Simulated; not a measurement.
Species: C$_{3}$H$_{8}$S, charge 0, singlet. C3H8S (SMILES SCCC).
B3LYP-D3(BJ)/def2-TZVP minimum from the program:
```
C
H 1 1.0922
H 1 1.0938 2 106.37
C 1 1.5232 2 109.02 3 117.51
H 4 1.0908 1 111.06 2 -179.23
H 4 1.0920 5 107.05 1 120.69
C 1 1.5275 2 110.32 3 -118.99
H 7 1.0912 1 111.08 2 58.58
H 7 1.0925 8 107.75 1 -122.13
H 7 1.0925 8 107.75 9 -115.92
S 4 1.8277 5 109.07 6 112.19
H 11 1.3437 4 96.79 5 62.42
```

Total energies in hartree. Radicals and triplets start from unrestricted determinants; spin-orbit coupling is neglected. Correlated methods leave the cores frozen. No relativity. For partners of very few electrons the exact lower level stands in for a higher one.

```csv
species,HF/cc-pV(T+d)Z,CCSD(T)/cc-pV(T+d)Z,HF/cc-pV(Q+d)Z,CCSD(T)/cc-pV(Q+d)Z,CCSD(T)/cc-pV(D+d)Z,CCSDT(Q)/cc-pV(D+d)Z
1: C3H8S (SMILES CCCS),-515.85530,-516.65291,-515.86659,-516.70712,-516.46015,-516.46235
2: C (triplet),-37.69157,-37.78076,-37.69331,-37.78654,-37.76038,-37.76071
3: S (triplet),-397.50938,-397.65444,-397.51264,-397.66785,-397.60412,-397.60456
4: H (doublet),-0.49981,-0.49981,-0.49995,-0.49995,-0.49928,-0.49928
```

Task: Work out the enthalpy of formation at 298 K (by atomisation, with harmonic B3LYP-D3(BJ) thermal terms and the atoms' measured values of the G2/97 table; no spin-orbit terms) in kJ/mol: take Hartree-Fock from cc-pV(Q+d)Z, extrapolate the CCSD(T) correlation energy as X^-3 (X = 3, 4), and add CCSDT(Q) - CCSD(T) in cc-pV(D+d)Z. The further terms named in the bracket sum to +1.66977 hartree. 1 hartree = 2625.5 kJ/mol.

Result: 
Species 1: correlation (64·(-0.84053) - 27·(-0.79761))/37 = -0.87185; step -0.00220; E1 = -515.86659 + (-0.87185) + (-0.00220) = -516.74064
Species 2: correlation (64·(-0.09323) - 27·(-0.08919))/37 = -0.09618; step -0.00033; E2 = -37.69331 + (-0.09618) + (-0.00033) = -37.78982
Species 3: correlation (64·(-0.15521) - 27·(-0.14506))/37 = -0.16262; step -0.00044; E3 = -397.51264 + (-0.16262) + (-0.00044) = -397.67570
Species 4: correlation (64·(0.00000) - 27·(0.00000))/37 = 0.00000; step +0.00000; E4 = -0.49995 + (0.00000) + (+0.00000) = -0.49995
+1·E1 -3·E2 -1·E3 -8·E4 +1.66977 = -0.02611 hartree = -68.6 kJ/mol. Measured: -16.2 kcal/mol, -67.8 kJ/mol (CRC Handbook, as tabulated in the package chemicals); atomic spin-orbit terms, which the calculations lack, would raise the computed values. The composite differs from it by -0.8 kJ/mol; core, relativistic and spin-orbit terms are not in it.
